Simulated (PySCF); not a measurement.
Method: PySCF 2.14.0 with PBE-D3(BJ)/def2-TZVP // B3LYP-D3(BJ)/def2-SVP. All species are isolated molecules in the gas phase. Delta-SCF ions had no search for a lower state. Excitations are Tamm–Dancoff values on a coarser integration grid. The basis has no diffuse functions, so Rydberg states are missing or too high.

Reference species: [B(Cl)3(NH3)] (neutral, multiplicity 1).

The HOMO–LUMO gap is 5.52 eV, the vertical ionisation energy (Delta-SCF) is 9.63 eV and the S1 excitation (TDA) is 5.52 eV.

Changed species: [B(Cl)3(N(CH3)3)] (adduct with N(CH3)3; the reference has adduct with NH3).

Task: What does the change do to the HOMO–LUMO gap, vertical ionisation energy (Delta-SCF) and S1 excitation (TDA)?

Result: the HOMO–LUMO gap rises by 0.71 eV, to 6.23 eV; the vertical ionisation energy (Delta-SCF) falls by 0.34 eV, to 9.29 eV; the S1 excitation (TDA) rises by 0.71 eV, to 6.23 eV.
